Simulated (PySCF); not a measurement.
Radial density of Am(52+) (americium, charge +52)

UHF, [Kr] 4d7, high-spin 4F determinant. Computed with PySCF 2.14 in an uncontracted even-tempered set (18 s from 6.9 bohr⁻², ratio 2.5; 14 p from 9 bohr⁻², ratio 2.5; 8 d from 9 bohr⁻², ratio 2.5; 4 f from 42 bohr⁻², ratio 2.7; 3 g from 63 bohr⁻², ratio 2.7), with scalar relativity by spin-free X2C-1e.

| r (bohr) | 4πr²ρ (e/bohr) | 4πr²(ρα − ρβ) |
| --- | --- | --- |
| 0.0130 | 126.2 | 0.0118 |
| 0.0218 | 134.1 | 0.1345 |
| 0.0367 | 187.1 | 1.0338 |
| 0.0617 | 151.6 | 4.2029 |
| 0.104 | 172.3 | 4.3269 |
| 0.174 | 90.85 | 0.9707 |
| 0.293 | 74.51 | 13.4830 |
| 0.493 | 9.071 | 1.8950 |
| 0.830 | 0.02561 | 0.0070 |

Densities and radii are taken from the X2C orbitals without a picture-change correction, which distorts them close to the nucleus.

Spin-orbit coupling is strong in this species (close to jj coupling), so the high-spin LS determinant is a model state, not a physical level.
